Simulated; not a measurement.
`[BH2][Sb]([CH3])[CH3]` and `BN(C)C` differ in one element.

PBE0-D4/def2-TZVP geometries, multiplicity 1.

Elements past krypton have def2 core potentials.

```
                               property  `[BH2][Sb]([CH3])[CH3]`
    HOMO–LUMO gap (PBE/def2-TZVPP) / eV                     2.48
  HOMO–LUMO gap (B3LYP/def2-TZVPP) / eV                     3.93
   HOMO–LUMO gap (PBE0/def2-TZVPP) / eV                     4.27
HOMO–LUMO gap (ωB97M-V/def2-TZVPP) / eV                     8.12
  LUMO energy (ωB97M-V/def2-TZVPP) / eV                    -0.23
      LUMO energy (PBE/def2-TZVPP) / eV                    -2.94
```

Q: What does the change do to each property? (Best estimate.)

A: The calculation gave: 
| property | `BN(C)C` | shift |
| --- | --- | --- |
| HOMO–LUMO gap (PBE/def2-TZVPP) / eV | 5.46 | 2.98 |
| HOMO–LUMO gap (B3LYP/def2-TZVPP) / eV | 7.15 | 3.22 |
| HOMO–LUMO gap (PBE0/def2-TZVPP) / eV | 7.60 | 3.33 |
| HOMO–LUMO gap (ωB97M-V/def2-TZVPP) / eV | 11.64 | 3.52 |
| LUMO energy (ωB97M-V/def2-TZVPP) / eV | 1.90 | 2.13 |
| LUMO energy (PBE/def2-TZVPP) / eV | -0.76 | 2.18 |

With PBE0 the HOMO falls by 1.11 eV and the LUMO rises by 2.23 eV, so the gap widens by about 3.34 eV. PBE moves the HOMO by -0.81 eV and ωB97M-V by -1.40 eV.

B3LYP here is the variant with VWN-RPA as its local correlation; programs differ in this.

Spin–orbit coupling is left out; it splits and shifts lone-pair levels of the heavy atoms by tenths of an eV.

Positive LUMOs are unbound, so they and the gaps depend on the basis.

Wall times of runs on species here (12 atoms): PBE0-D4/def2-TZVPP single point (2 runs), 3 to 6 s each on 2 to 4 threads; wB97M-V/def2-TZVPP single point (2 runs), 11 to 23 s each on 2 to 4 threads; B97M-V/def2-TZVPP single point, 20 s on 2 threads; PBE0-D4/def2-TZVP relaxation (2 runs), 27 to 36 s each on 2 to 4 threads; PBE0-D4/def2-TZVP vibrational analysis, 5 min on 2 threads. The processor was AMD EPYC 7R43 (where recorded). Some hosts were shared with other jobs. The program was a development build.
